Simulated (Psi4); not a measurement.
F₂Mg, singlet, at a GFN2-xTB geometry (which is bent here, while the free MgF₂ molecule is linear and has no permanent dipole; the results below hold for the bent shape).

Psi4 was given this input:
```
memory 2 GB

molecule {
0 1
  Mg    0.40305854   -0.05533096   -0.13647722
  F    -0.45725792    1.18552207   -0.93154954
  F    -0.08015346   -1.11174745    1.11351917
}

set basis cc-pvdz

energy('pbe')
print_variables()
```

Question: Give the number of basis functions at the level Psi4 with PBE/cc-pVDZ.

Answer: 46

Question: What total energy does PBE/cc-pVDZ give?

Answer: -399.5583 Eh

Question: Estimate the nuclear repulsion energy that PBE/cc-pVDZ returns for this input.

Answer: 80.8148 Eh

Question: Predict the dipole moment from PBE/cc-pVDZ.

Answer: 4.36 D
